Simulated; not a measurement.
Ionisation ladder of neptunium, from Np LXVII to Np LXXXVIII. Each ion is in the ground configuration listed by NIST, and IE = E(next ion) - E(this ion). All-electron calculation, scalar-relativistic Kohn-Sham, PBE, spin-polarised, spherical densities, finite nucleus; open shells are filled with parallel spins first (spin-orbit coupling, left out, can overturn this in heavy ions); Fermi nuclear charge, rms radius 5.7436 fm. Program: a radial shooting solver on a logarithmic mesh with Libxc functionals.

species      configuration  IE, Delta-SCF (eV)  <r> HOMO (bohr)  IE, NIST (eV)    kind  error (eV)
Np LXVII          [Ar] 3d9              7864.6            0.131           7770  theory       +94.6
Np LXVIII         [Ar] 3d8              8037.0            0.130           7950  theory       +87.0
Np LXIX           [Ar] 3d7              8210.1            0.130           8130  theory       +80.1
Np LXX            [Ar] 3d6              8383.6            0.129           8310  theory       +73.6
Np LXXI           [Ar] 3d5              8607.6            0.128           8480  theory      +127.6
Np LXXII          [Ar] 3d4              8787.3            0.127           8890  theory      -102.7
Np LXXIII         [Ar] 3d3              8967.9            0.126           9070  theory      -102.1
Np LXXIV          [Ar] 3d2              9149.1            0.126           9270  theory      -120.9
Np LXXV           [Ar] 3d1              9330.6            0.125           9450  theory      -119.4
Np LXXVI              [Ar]             10261.9            0.139           9970  theory      +291.9
Np LXXVII     [Ne] 3s2 3p5             10422.3            0.139          10130  theory      +292.3
Np LXXVIII    [Ne] 3s2 3p4             10579.9            0.138          10300  theory      +279.9
Np LXXIX      [Ne] 3s2 3p3             10788.2            0.138          10470  theory      +318.2
Np LXXX       [Ne] 3s2 3p2             10951.6            0.137          11730  theory      -778.4
Np LXXXI      [Ne] 3s2 3p1             11112.1            0.137          11930  theory      -817.9
Np LXXXII         [Ne] 3s2             12365.9            0.135          12320  theory       +45.9
Np LXXXIII        [Ne] 3s1             12547.4            0.135          12500  theory       +47.4
Np LXXXIV             [Ne]               26953           0.0517          25870  theory     +1083.1
Np LXXXV      [He] 2s2 2p5               27389           0.0515          26300  theory     +1089.1
Np LXXXVI     [He] 2s2 2p4               27817           0.0513          26770  theory     +1047.3
Np LXXXVII    [He] 2s2 2p3               28393           0.0509          27210  theory     +1183.2
Np LXXXVIII   [He] 2s2 2p2               28840           0.0507          31910  theory     -3070.2

Reference values: NIST Atomic Spectra Database (exp. = measured, semi-emp. = semi-empirical, theory = theoretical value adopted there). The ionisation energy per charge of the ion left behind rises most, in proportion, at Np LXXXIV ([Ne]), from 151.17 to 320.87 eV. Open shells are spherical and high-spin; term and fine-structure splittings are not resolved. Spin-orbit splitting is averaged out at the scalar-relativistic level.

Timing: 23 timed runs behind this took 0.06 to 0.13 s of wall time each (median 0.1 s), on one thread (processor not recorded).
